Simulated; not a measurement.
Reaction (formal hydrolysis of a Ga–Zn bond): `[F][Zn][GaH2]` + H₂O → `[OH][GaH2]` + `[F][ZnH]`

Calculated with an electronic-structure code (gas phase, PBE0-D4/def2-TZVP geometries, no zero-point term in ΔE). CBS: MP2 limit from def2 TZ/QZ plus the TZ coupled-cluster correction, frozen cores. This one scheme is used for every species. Functionals use def2-TZVPP. For Ga outer-core shells are correlated without core-valence functions, which leaves a few kJ/mol of doubt a bond. Scalar relativity is left out up to krypton.

`[F][Zn][GaH2]`:

Cartesian coordinates in Å:
```
F -1.694 -2.657 -0.459
Zn -0.753 -1.181 -0.203
Ga 0.528 0.829 0.143
H 2.005 0.949 -0.384
H -0.086 2.060 0.903
```

H₂O:

Z-matrix (Å, degrees):
```
O
H 1 0.960
H 1 0.960 2 105.1
```

`[OH][GaH2]`:

Cartesian coordinates in Å:
```
O -0.063 0.594 1.127
Ga -0.210 -0.217 -0.459
H 0.838 0.666 1.448
H 1.109 -0.711 -1.142
H -1.673 -0.331 -0.974
```

`[F][ZnH]`:

Z-matrix (Å, degrees):
```
Zn
F 1 1.750
H 1 1.507 2 180.0
```

```json
{"level": "LDA (SPW92)", "ΔE (kJ/mol)": "-18.9", "difference from CCSD(T)/CBS": "-6.8"}
{"level": "PBE-D4", "ΔE (kJ/mol)": "-11.2", "difference from CCSD(T)/CBS": "0.9"}
{"level": "r2SCAN-D4", "ΔE (kJ/mol)": "-22.0", "difference from CCSD(T)/CBS": "-9.9"}
{"level": "PBE0-D4", "ΔE (kJ/mol)": "-8.5", "difference from CCSD(T)/CBS": "3.6"}
{"level": "BHLYP-D4", "ΔE (kJ/mol)": "-13.4", "difference from CCSD(T)/CBS": "-1.3"}
{"level": "ωB97X-V", "ΔE (kJ/mol)": "-22.7", "difference from CCSD(T)/CBS": "-10.6"}
{"level": "B2PLYP", "ΔE (kJ/mol)": "-22.1", "difference from CCSD(T)/CBS": "-10.0"}
{"level": "PBE-QIDH", "ΔE (kJ/mol)": "-17.6", "difference from CCSD(T)/CBS": "-5.5"}
{"level": "BLYP", "ΔE (kJ/mol)": "-17.6", "difference from CCSD(T)/CBS": "-5.5"}
{"level": "r2SCANh", "ΔE (kJ/mol)": "-19.5", "difference from CCSD(T)/CBS": "-7.4"}
{"level": "BHLYP", "ΔE (kJ/mol)": "-15.2", "difference from CCSD(T)/CBS": "-3.1"}
{"level": "SCS-MP2/def2-TZVPP", "ΔE (kJ/mol)": "-29.9", "difference from CCSD(T)/CBS": "-17.8"}
{"level": "CCSD/def2-TZVPP", "ΔE (kJ/mol)": "-22.5", "difference from CCSD(T)/CBS": "-10.4"}
{"level": "CCSD(T)/def2-TZVPP", "ΔE (kJ/mol)": "-24.2", "difference from CCSD(T)/CBS": "-12.1"}
{"level": "MP2/def2-QZVPP", "ΔE (kJ/mol)": "-21.3", "difference from CCSD(T)/CBS": "-9.2"}
{"level": "CCSD/CBS(def2)", "ΔE (kJ/mol)": "-10.3", "difference from CCSD(T)/CBS": "1.8"}
{"level": "CCSD(T)/CBS", "ΔE (kJ/mol)": "-12.1", "difference from CCSD(T)/CBS": "0"}
```

Question: What do rigid-rotor, harmonic-oscillator terms from PBE0-D4/def2-TZVP frequencies (298.15 K, 1 bar) make of the CCSD(T)/CBS value? (An estimate is asked.)

Answer: the program gave: ΔZPE = -4.2 kJ/mol, ΔH = -20.7 kJ/mol, ΔS = -8 J/(mol·K), ΔG = -18.4 kJ/mol.

Largest T1 diagnostic among the species: 0.018.

From r2SCAN to r2SCAN0 (25 % exact exchange), in def2-TZVPP and without D4, ΔE moves by +5.9 kJ/mol. In def2-TZVPP, CCSD(T) changes the Hartree–Fock value by −5.2 kJ/mol (the triples alone add −1.8 kJ/mol) and MP2 by −9.2 kJ/mol.

Wall-clock times of runs on species here (3 to 5 atoms): BHLYP-D4/def2-TZVPP single point (4 runs), 0.25 to 3.2 s each; PBE0-D4/def2-TZVPP single point (4 runs), 0.2 to 2.7 s each; r2SCAN-D4/def2-TZVPP single point (4 runs), 0.45 to 4.5 s each; wB97X-V/def2-TZVPP single point (4 runs), 0.5 to 7.5 s each; CCSD(T)/def2-TZVPP single point (2 runs), 0.3 to 14 s each; PBE0-D4/def2-TZVP vibrational analysis (4 runs), 0.8 to 75 s each. They ran on 2 threads of AMD EPYC 7R13 or Arm Neoverse V2 (where recorded). Some hosts were shared, so the times are rough. The program was a development build.
